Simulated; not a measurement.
Ideal-gas functions of F2HOSb (`[OH][Sb]([F])[F]`) at 298.15 K and 1 bar, from a frequency run at PBE0-D4/def2-TZVP.

Molar mass 176.76 g/mol, point group Cs (symmetry number 1), electronic degeneracy 1, moments of inertia 111.418, 113.146, 144.787 u Å². Harmonic wavenumbers (cm⁻¹, unscaled): 160, 210, 239, 294, 620, 634, 670, 843, 3850.

Use S(trans) = R[1.5 ln M + 2.5 ln T − 1.1517]; rotational temperatures θ = 24.2544 K / I; S(rot) = R[ln(√π/σ · √(T³/θAθBθC)) + 1.5]; for each mode x = 1.438777 ν̃/T, S = R[x/(eˣ − 1) − ln(1 − e⁻ˣ)] and H = RT x/(eˣ − 1); 1 cm⁻¹ = 0.0119627 kJ/mol; R = 8.31446 J/(mol·K).

Task: By hand: the entropy, in J/(mol·K).

Result: Translation 173.4. Rotation: θ = 0.2177, 0.2144, 0.1675 K, giving 108.5. Vibration, mode by mode: 10.67, 8.55, 7.57, 6.07, 1.74, 1.65, 1.44, 0.73, 0.00, in all 38.4. Electronic 0.0. Sum 320.3 J/(mol·K).

Task: By hand: H − E and G − E in kJ/mol, counted from the electronic energy.

Result: Zero-point energy ½ × 7520 × 0.0119627 = 45.0; thermal vibration 6.8; translation, rotation and pV give 4 RT = 9.9. H − E = 61.7 kJ/mol, and G − E = 61.7 − 298.15 × 320.3/1000 = -33.8 kJ/mol.

Vibration gives 12 % of the entropy. The sum counts one conformer and one mirror image; others add a mixing term.

Wall-clock times of runs on this molecule (5 atoms): PBE0-D4/def2-TZVP relaxation, 20 s; PBE0-D4/def2-TZVP vibrational analysis, 62 s. They ran on 2 threads of Arm Neoverse V1. The hosts were shared, so the times are rough. The program was a development build.
